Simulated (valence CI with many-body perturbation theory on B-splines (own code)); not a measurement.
## E1 transitions of Lr XXIII

Method: configuration interaction combined with many-body perturbation theory (CI+MBPT): three valence electrons over a frozen Dirac-Fock core [Xe] 4f14 5d10, a basis of 8 s, 8 p, 9 d, 9 f, 6 g, 3 h, 2 i functions for each j, with the one-electron correlation potential Σ1, the two-electron term Σ2, the three-electron term Σ3, Breit, model QED; selected CI, second order for the rest (own B-spline code, finite nucleus).

No measured spectrum was set against this ion. As an estimate, terms of the open shell hold to a few per cent of their energy, and close levels can change places; configurations with another count of f electrons can be misplaced by thousands of cm⁻¹. Core correlation moves these levels by up to 12000 cm⁻¹, and in measured spectra 5 to 20 % of such shifts remained as error; rates that hang on mixing are uncertain with them.

Lines 1 to 50 of 224 in falling wavelength, among levels below 38.039 eV, chosen from the strongest by gf and those to the six lowest levels. Wavelengths and rates use the calculated energies, so an error of 3000 cm⁻¹ moves a line at 334.8 nm by 10 % and its rate by three times that or more. Electric multipoles are in the length gauge, E1 and E2 with the static RPA response of the core. Weak lines are less certain than strong ones. Lines between different terms over intervals too small for the method are left out, as are lines whose strength nearly cancels. The highest levels of a list are the least certain.

Levels are named by their leading jj configuration (3d3/2^4 stands for four electrons in 3d with j = 3/2), which in mixed levels can hold well under half, so a name can repeat and another be missing. Letters in brackets count levels of one name in rising energy.

| λ vac (nm) | Upper | Lower | A (s⁻¹) | S (a.u.) with core polarisation | S without |
| --- | --- | --- | --- | --- | --- |
| 334.8 | (5f5/2^2 5f7/2) J=1/2 | (5f7/2^2 6s) J=1/2 | 1.36e+04 | 5.02e-04 | 7.39e-04 |
| 219.4 | (5f5/2^3) J=3/2 | (5f5/2 5f7/2 6s) J=1/2 | 1.80e+04 | 3.76e-04 | 5.51e-04 |
| 216.8 | (5f5/2^2 5f7/2) J=3/2 [a] | (5f7/2^2 6s) J=3/2 | 2.89e+04 | 5.81e-04 | 8.64e-04 |
| 210.3 | (5f5/2^2 6s) J=7/2 | (5f7/2 6s^2) J=7/2 | 8.66e+02 | 3.18e-05 | 4.82e-05 |
| 181.7 | (5f5/2^2 6s) J=9/2 | (5f7/2 6s^2) J=7/2 | 2.29e+04 | 6.78e-04 | 1.01e-03 |
| 180.0 | (5f5/2^3) J=3/2 | (5f5/2 5f7/2 6s) J=3/2 [b] | 5.82e+04 | 6.70e-04 | 9.96e-04 |
| 178.5 | (5f5/2^3) J=9/2 | (5f5/2 5f7/2 6s) J=7/2 [b] | 3.22e+04 | 9.03e-04 | 1.34e-03 |
| 175.6 | (5f5/2 6s 6p1/2) J=7/2 | (5f5/2^2 5f7/2) J=9/2 [a] | 1.19e+04 | 2.54e-04 | 3.64e-04 |
| 167.7 | (5f5/2^3) J=9/2 | (5f5/2 5f7/2 6s) J=9/2 [b] | 4.22e+04 | 9.82e-04 | 1.46e-03 |
| 167.5 | (5f5/2^2 5f7/2) J=9/2 [a] | (5f7/2^2 6s) J=7/2 | 4.92e+04 | 1.14e-03 | 1.69e-03 |
| 165.2 | (5f5/2 5f7/2^2) J=1/2 | (5f7/2^2 6s) J=1/2 | 2.75e+05 | 1.22e-03 | 1.80e-03 |
| 158.8 | (5f5/2^2 5f7/2) J=13/2 | (5f7/2^2 6s) J=11/2 | 5.11e+04 | 1.41e-03 | 2.09e-03 |
| 155.3 | (5f5/2^2 5f7/2) J=5/2 [b] | (5f7/2^2 6s) J=3/2 | 1.16e+05 | 1.29e-03 | 1.91e-03 |
| 152.2 | (5f5/2^2 6s) J=5/2 | (5f7/2 6s^2) J=7/2 | 1.52e+04 | 1.58e-04 | 2.39e-04 |
| 149.3 | (5f5/2^3) J=9/2 | (5f5/2 5f7/2 6s) J=7/2 [a] | 1.38e+04 | 2.26e-04 | 3.36e-04 |
| 147.1 | (5f5/2^2 5f7/2) J=7/2 [a] | (5f7/2^2 6s) J=7/2 | 2.21e+04 | 2.77e-04 | 4.14e-04 |
| 145.4 | (5f5/2^3) J=5/2 | (5f5/2 5f7/2 6s) J=3/2 [b] | 3.66e+04 | 3.33e-04 | 4.93e-04 |
| 143.7 | (5f5/2^2 5f7/2) J=13/2 | (5f7/2^2 6s) J=13/2 | 4.72e+04 | 9.69e-04 | 1.43e-03 |
| 143.4 | (5f5/2^2 5f7/2) J=9/2 [a] | (5f7/2^2 6s) J=9/2 | 1.95e+04 | 2.83e-04 | 4.21e-04 |
| 139.1 | (5f5/2 6s 6p1/2) J=5/2 [b] | (5f5/2^3) J=5/2 | 4.62e+04 | 3.68e-04 | 5.51e-04 |
| 137.6 | (5f5/2^2 5f7/2) J=3/2 [a] | (5f5/2 5f7/2 6s) J=1/2 | 1.01e+05 | 5.21e-04 | 7.80e-04 |
| 128.8 | (5f5/2^3) J=5/2 | (5f5/2 5f7/2 6s) J=3/2 [a] | 4.47e+04 | 2.83e-04 | 4.21e-04 |
| 128.2 | (5f5/2^2 5f7/2) J=7/2 [a] | (5f7/2^2 6s) J=9/2 | 2.38e+04 | 1.98e-04 | 2.92e-04 |
| 127.7 | (5f5/2^3) J=3/2 | (5f5/2 5f7/2 6s) J=5/2 [a] | 1.89e+05 | 7.76e-04 | 1.16e-03 |
| 123.6 | (5f5/2^2 5f7/2) J=15/2 | (5f7/2^2 6s) J=13/2 | 2.01e+04 | 3.00e-04 | 4.44e-04 |
| 121.0 | (5f5/2^2 5f7/2) J=3/2 [a] | (5f5/2 5f7/2 6s) J=3/2 [b] | 4.80e+05 | 1.68e-03 | 2.48e-03 |
| 120.8 | (5f5/2^2 6s) J=7/2 | (5f5/2 6s^2) J=5/2 | 1.44e+04 | 1.00e-04 | 1.47e-04 |
| 118.7 | (5f5/2^2 5f7/2) J=5/2 [b] | (5f7/2^2 6s) J=7/2 | 3.62e+04 | 1.79e-04 | 2.67e-04 |
| 116.1 | (5f5/2 5f7/2 6s) J=9/2 [a] | (5f7/2 6s^2) J=7/2 | 2.05e+05 | 1.59e-03 | 2.38e-03 |
| 115.7 | (5f5/2^2 5f7/2) J=9/2 [b] | (5f7/2^2 6s) J=11/2 | 3.35e+04 | 2.55e-04 | 3.84e-04 |
| 115.2 | (5f5/2^2 5f7/2) J=13/2 | (5f5/2 5f7/2 6s) J=11/2 [b] | 7.06e+04 | 7.46e-04 | 1.11e-03 |
| 114.8 | (5f5/2 5f7/2^2) J=13/2 [a] | (5f7/2^2 6s) J=11/2 | 3.23e+05 | 3.38e-03 | 4.99e-03 |
| 114.6 | (5f5/2 5f7/2 6s) J=7/2 [a] | (5f7/2 6s^2) J=7/2 | 8.03e+02 | 4.77e-06 | 6.58e-06 |
| 114.4 | (5f5/2^2 5f7/2) J=9/2 [b] | (5f7/2^2 6s) J=7/2 | 2.64e+04 | 1.95e-04 | 2.95e-04 |
| 111.9 | (5f5/2 5f7/2^2) J=5/2 [a] | (5f7/2^2 6s) J=3/2 | 5.07e+05 | 2.10e-03 | 3.12e-03 |
| 111.8 | (5f5/2^2 5f7/2) J=11/2 [b] | (5f7/2^2 6s) J=13/2 | 2.31e+05 | 1.91e-03 | 2.84e-03 |
| 110.6 | (5f5/2^2 5f7/2) J=1/2 | (5f5/2 5f7/2 6s) J=1/2 | 2.38e+05 | 3.19e-04 | 4.68e-04 |
| 110.5 | (5f5/2^2 5f7/2) J=3/2 [b] | (5f5/2 5f7/2 6s) J=1/2 | 3.06e+05 | 8.15e-04 | 1.21e-03 |
| 109.6 | (5f5/2^2 5f7/2) J=3/2 [a] | (5f5/2 5f7/2 6s) J=5/2 [b] | 8.32e+05 | 2.16e-03 | 3.18e-03 |
| 107.8 | (5f5/2 5f7/2^2) J=3/2 [a] | (5f7/2^2 6s) J=5/2 | 8.32e+05 | 2.06e-03 | 3.03e-03 |
| 107.2 | (5f5/2^2 5f7/2) J=7/2 [a] | (5f5/2 5f7/2 6s) J=5/2 [b] | 1.18e+05 | 5.73e-04 | 8.52e-04 |
| 106.7 | (5f5/2 5f7/2^2) J=13/2 [a] | (5f7/2^2 6s) J=13/2 | 2.24e+05 | 1.88e-03 | 2.79e-03 |
| 105.7 | (5f5/2 5f7/2 6s) J=9/2 [b] | (5f7/2 6s^2) J=7/2 | 1.42e+05 | 8.31e-04 | 1.25e-03 |
| 105.1 | (5f5/2^2 6s) J=3/2 | (5f5/2 6s^2) J=5/2 | 3.34e+05 | 7.67e-04 | 1.15e-03 |
| 103.8 | (5f5/2 5f7/2 6s) J=5/2 [a] | (5f7/2 6s^2) J=7/2 | 5.19e+03 | 1.72e-05 | 2.58e-05 |
| 103.4 | (5f5/2^2 5f7/2) J=11/2 [a] | (5f5/2 5f7/2 6s) J=9/2 [a] | 5.85e+04 | 3.83e-04 | 5.63e-04 |
| 102.9 | (5f5/2^2 5f7/2) J=9/2 [a] | (5f5/2 5f7/2 6s) J=7/2 [b] | 3.19e+05 | 1.71e-03 | 2.56e-03 |
| 102.7 | (5f5/2 5f7/2^2) J=9/2 [a] | (5f7/2^2 6s) J=7/2 | 2.99e+05 | 1.59e-03 | 2.38e-03 |
| 102.6 | (5f5/2^2 5f7/2) J=9/2 [b] | (5f7/2^2 6s) J=9/2 | 1.10e+05 | 5.87e-04 | 8.68e-04 |
| 102.2 | (5f5/2^2 5f7/2) J=13/2 | (5f5/2 5f7/2 6s) J=13/2 | 4.15e+04 | 3.06e-04 | 4.46e-04 |

Run time: the calculation behind this needed 3 min (wall time) on one thread of Arm Neoverse V1. The host was shared with other jobs.
